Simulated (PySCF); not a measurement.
## Structure and isotropic susceptibility

The calculation used PySCF 2.14.0, GIAO B3LYP/pcSseg-1 magnetisability, rotational g tensor and spin-rotation constants, non-relativistic, gas phase. Geometry: GFN2-xTB.

Each molecule in one low-energy conformer.

The calculation is non-relativistic, which matters for the atoms heavier than Zn.

**Question.** How does the isotropic susceptibility change along this series?
- [BH3-][P+](C)(C)C1CC1 (phosphine turned into its BH3 adduct)
- C[P+](C)([AlH3-])C1CC1 (phosphine turned into its AlH3 adduct)
- CP(C)(=[Se])C1CC1 (phosphine turned into its selenide)
- CP(C)(=S)C1CC1 (phosphine turned into its sulfide)

**Answer.** 
```csv
molecule,"χ, cgs (10⁻⁶ cm³/mol)",magnetisability anisotropy (10⁻³⁰ J/T²)
[BH3-][P+](C)(C)C1CC1,-101.0,141
C[P+](C)([AlH3-])C1CC1,-102.9,140
CP(C)(=[Se])C1CC1,-115.8,113
CP(C)(=S)C1CC1,-102.6,127
```
The isotropic susceptibility is lowest for CP(C)(=[Se])C1CC1 and highest for [BH3-][P+](C)(C)C1CC1.

Timing: 4 timed runs behind this (inputs of 18 to 21 atoms) needed 33 to 38 s of wall time each, on one thread of Arm Neoverse V1 or Arm Neoverse V2. The hosts were shared, so the times are rough.
